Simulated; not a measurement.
The numbers below are computed, except where a source is named.
Q: All-electron atom: Cm86+ in [Ne]. Level of theory: scalar-relativistic Kohn-Sham, LB94 model potential, spin-polarised, spherical densities, finite nucleus; Fermi nuclear charge, rms radius 5.8153 fm (a radial shooting solver on a logarithmic mesh with Libxc functionals). Some entries of the table are withheld. Estimate them.

| orbital | occ. | eigenvalue (hartree) | <1/r> (bohr^-1) | <r> (bohr) |
|---|---|---|---|---|
| 1s | 2 | -5084.291 | (1) | 0.01277 |
| 2s | 2 | -1225.320 | (2) | (3) |
| 2p | 6 | -1062.669 | 25.88 | (4) |
| 3s | 0 | -507.9678 | 12.72 | 0.1280 |
| 3p | 0 | (5) | (6) | 0.1296 |

A: 
(1) 1s <1/r> (bohr^-1): 132.8
(2) 2s <1/r> (bohr^-1): 31.71
(3) 2s <r> (bohr): 0.05303
(4) 2p <r> (bohr): 0.04977
(5) 3p eigenvalue (hartree): -461.0443
(6) 3p <1/r> (bohr^-1): 11.07

The calculation behind this took 0.08 s of wall time on one thread (processor not recorded).
